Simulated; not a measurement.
Question: Charge is removed step by step from the 6p level of neutral copernicium, starting from [Rn] 5f14 6d10 7s2. Calculated with a radial shooting solver on a logarithmic mesh with Libxc functionals: scalar-relativistic Kohn-Sham, r2SCAN, spin-unpolarised, spherical densities, finite nucleus; meta-GGA in the generalised Kohn-Sham scheme; Fermi nuclear charge, rms radius 6.07 fm (estimated from 0.836 A^(1/3) + 0.57 fm). At the starting occupation the eigenvalue is -62.590 eV. Estimate the energy to remove one whole electron from this level, the eigenvalue at the end, and how far E(n) bends from a straight line.

Answer: Delta-SCF 68.777 eV; final eigenvalue -75.470 eV; the deviation from the straight line is -1.610 eV at 0.5 electron removed, the largest on the grid computed. Slater's transition state (half an electron removed) gives 68.835 eV. Integrating minus the eigenvalue over the occupation (Janak's theorem) gives 68.900 eV. In this scalar-relativistic scheme the density is built from large components alone, so the theorem holds only approximately. The mean slope of the eigenvalue, de/dn, is 12.9 eV per electron.

Cost: 9 timed runs behind this took 0.14 to 0.15 s of wall time each (median 0.14 s), on one thread (processor not recorded).
